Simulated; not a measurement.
Relaxation of C₅H₈CuFN₂⁺, that is Cu(IMe)F with one electron fewer with UKS PBE-D4/def2-SVP.

```sh
$ dft run in.yaml --threads 4 --pin off --events-out ev --progress --plain --max-ram 4787MiB
```

```yaml
crystal:
  periodic: [false, false, false]
  atoms:
    - {symbol: Cu, position_ang: [0.114008, -0.111903, -2.365763]}
    - {symbol: C, position_ang: [0.026198, -0.026164, -0.519799]}
    - {symbol: N, position_ang: [0.666199, 0.854612, 0.318656]}
    - {symbol: C, position_ang: [1.550353, 1.905162, -0.155412]}
    - {symbol: C, position_ang: [0.353049, 0.610582, 1.647660]}
    - {symbol: C, position_ang: [-0.509827, -0.455395, 1.657021]}
    - {symbol: N, position_ang: [-0.694707, -0.826538, 0.333392]}
    - {symbol: C, position_ang: [-1.538607, -1.917846, -0.121550]}
    - {symbol: H, position_ang: [1.149644, 2.905994, 0.103558]}
    - {symbol: H, position_ang: [2.563608, 1.793326, 0.279956]}
    - {symbol: H, position_ang: [1.612585, 1.811697, -1.257061]}
    - {symbol: H, position_ang: [0.762497, 1.204466, 2.470723]}
    - {symbol: H, position_ang: [-0.997852, -0.971150, 2.489850]}
    - {symbol: H, position_ang: [-1.460195, -1.957236, -1.225408]}
    - {symbol: H, position_ang: [-1.198593, -2.883238, 0.304286]}
    - {symbol: H, position_ang: [-2.595872, -1.744726, 0.163639]}
    - {symbol: F, position_ang: [0.197530, -0.191651, -4.123747]}
basis:
  gaussian: {orbitals: def2-SVP}
total_charge: 1
magnetization: {spin_polarized: true, initial_magnetization: 1}
hamiltonian: {xc: pbe, dispersion: d4}
scf: {lower_state_search: "off"}
output: {orbitals: {seedname: orbitals}}
relax: {f_tol: 0.02, max_steps: 100}
```

It took 23 s on 4 threads of Intel Xeon Platinum 8259CL on a shared host.

Positions (Å) and forces (eV/Å) at steps 1, 2, 3, 4 of 4:

```xyz
17
step=1 energy=-55612.8139 eV
Cu    0.114   -0.112   -2.366    0.027   -0.027   -0.622
C     0.026   -0.026   -0.520   -0.046    0.048    1.008
N     0.666    0.855    0.319    0.034    0.133    0.719
C     1.550    1.905   -0.155    0.212    0.241   -0.147
C     0.353    0.611    1.648    0.712    0.780   -0.911
C    -0.510   -0.455    1.657   -0.621   -0.870   -0.897
N    -0.695   -0.827    0.333   -0.113   -0.057    0.720
C    -1.539   -1.918   -0.122   -0.194   -0.258   -0.143
H     1.150    2.906    0.104   -0.015   -0.054   -0.006
H     2.564    1.793    0.280   -0.045   -0.026   -0.018
H     1.613    1.812   -1.257    0.074    0.095    0.062
H     0.762    1.204    2.471    0.027    0.039    0.039
H    -0.998   -0.971    2.490   -0.033   -0.034    0.040
H    -1.460   -1.957   -1.225   -0.078   -0.091    0.063
H    -1.199   -2.883    0.304    0.016    0.051   -0.015
H    -2.596   -1.745    0.164    0.049    0.025   -0.010
F     0.198   -0.192   -4.124   -0.005    0.004    0.119
17
step=2 energy=-55612.8628 eV
Cu    0.114   -0.112   -2.372    0.015   -0.015   -0.364
C     0.026   -0.025   -0.512   -0.011    0.013    0.281
N     0.673    0.863    0.317   -0.121   -0.106    0.370
C     1.563    1.920   -0.152    0.112    0.133   -0.073
C     0.358    0.616    1.632    0.308    0.338   -0.383
C    -0.514   -0.462    1.641   -0.271   -0.375   -0.377
N    -0.702   -0.835    0.332    0.083    0.143    0.368
C    -1.551   -1.933   -0.118   -0.107   -0.139   -0.070
H     1.157    2.916    0.116   -0.019   -0.031    0.006
H     2.570    1.803    0.292   -0.025   -0.027    0.004
H     1.642    1.848   -1.253    0.003    0.007    0.032
H     0.767    1.210    2.457   -0.013   -0.012    0.042
H    -1.002   -0.977    2.476    0.009    0.016    0.041
H    -1.489   -1.993   -1.221   -0.006   -0.004    0.031
H    -1.206   -2.892    0.316    0.020    0.031    0.003
H    -2.603   -1.754    0.176    0.026    0.026    0.004
F     0.197   -0.192   -4.127   -0.003    0.003    0.084
17
step=3 energy=-55612.8720 eV
Cu    0.114   -0.112   -2.386    0.003   -0.003   -0.089
C     0.025   -0.025   -0.512    0.002   -0.001   -0.042
N     0.674    0.865    0.317   -0.054   -0.065    0.046
C     1.566    1.925   -0.149    0.036    0.043   -0.020
C     0.361    0.618    1.623    0.062    0.079   -0.010
C    -0.516   -0.465    1.632   -0.062   -0.080   -0.008
N    -0.703   -0.836    0.332    0.051    0.068    0.045
C    -1.555   -1.937   -0.115   -0.035   -0.045   -0.019
H     1.155    2.916    0.126   -0.001   -0.008    0.001
H     2.570    1.801    0.301   -0.007   -0.003    0.000
H     1.650    1.858   -1.249   -0.006   -0.006    0.006
H     0.767    1.209    2.453   -0.019   -0.021    0.021
H    -1.002   -0.977    2.472    0.017    0.023    0.020
H    -1.498   -2.003   -1.217    0.005    0.007    0.006
H    -1.205   -2.891    0.325    0.001    0.008    0.000
H    -2.604   -1.752    0.185    0.007    0.003    0.001
F     0.198   -0.194   -4.139   -0.001    0.001    0.042
17
step=4 energy=-55612.8726 eV
Cu    0.114   -0.112   -2.391   -0.001    0.000   -0.012
C     0.025   -0.025   -0.513    0.003   -0.002   -0.016
N     0.673    0.864    0.318   -0.013   -0.013    0.002
C     1.567    1.926   -0.149    0.003    0.004   -0.003
C     0.361    0.619    1.623    0.013    0.012   -0.005
C    -0.516   -0.466    1.633   -0.012   -0.013   -0.005
N    -0.702   -0.835    0.332    0.011    0.014    0.002
C    -1.555   -1.938   -0.115   -0.003   -0.004   -0.002
H     1.156    2.916    0.127   -0.001   -0.002    0.001
H     2.570    1.800    0.301   -0.002   -0.001    0.000
H     1.650    1.858   -1.248   -0.003   -0.003    0.000
H     0.765    1.208    2.455   -0.009   -0.010    0.010
H    -1.000   -0.976    2.474    0.008    0.011    0.010
H    -1.498   -2.003   -1.216    0.003    0.003    0.000
H    -1.204   -2.891    0.326    0.001    0.002    0.000
H    -2.604   -1.752    0.186    0.002    0.001    0.001
F     0.198   -0.195   -4.143    0.000    0.000    0.019
```
